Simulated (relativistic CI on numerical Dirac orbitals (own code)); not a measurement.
**Slater and spin-orbit integrals, Mc¹⁰⁸⁺**

Calculated at this level of theory: Dirac-Coulomb-Breit CI, orbitals from a KLI potential per configuration, model QED (radiative potential, 1s self-energy scaled to tabulated hydrogen-like ionisation energies up to Z = 110 and extrapolated), unscaled Slater integrals (own radial code, finite nucleus).

Slater integrals F^k, G^k are unscaled and averaged over j, outside the closed core 1s2; ζ comes from projecting the Hamiltonian with its Breit term on Σ l·s of the shell.

- 2s²2p³: F^2(2p,2p) = 2.3381e+06, ζ(2p) = 7.0558e+07 cm⁻¹; <r>(2p) = 0.03736, <r^2>(2p) = 0.001777 (bohr units).
- 2s2p⁴: F^2(2p,2p) = 2.3376e+06, G^1(2s,2p) = 2.7509e+06, ζ(2p) = 7.0591e+07 cm⁻¹; <r>(2s) = 0.03738, <r^2>(2s) = 0.001729, <r>(2p) = 0.03737, <r^2>(2p) = 0.001778 (bohr units).
- 2p⁵: ζ(2p) = 7.0625e+07 cm⁻¹; <r>(2p) = 0.03739, <r^2>(2p) = 0.00178 (bohr units).

Averages of the first 10 configurations, taken without configuration mixing, which lowers the lowest level and can move excited configurations by several eV; other configurations of the list can lie among them:

```tsv
Configuration	Parity	States	Average energy above the lowest level (eV)
2s²2p³	odd	20	13054.8
2s2p⁴	even	30	22425.0
2p⁵	odd	6	31917.8
2s²2p²3s	even	30	37229.3
2s²2p²3p	odd	90	39975.8
2s²2p²3d	even	150	41853.3
2p⁴3s	even	30	56031.6
2s2p³3s	odd	80	46568.9
2p⁴3p	odd	90	58745.7
2s²2p²4s	even	30	48107.0
```

Timing: the run behind this needed 1.7 s of wall time on one thread (processor not recorded).
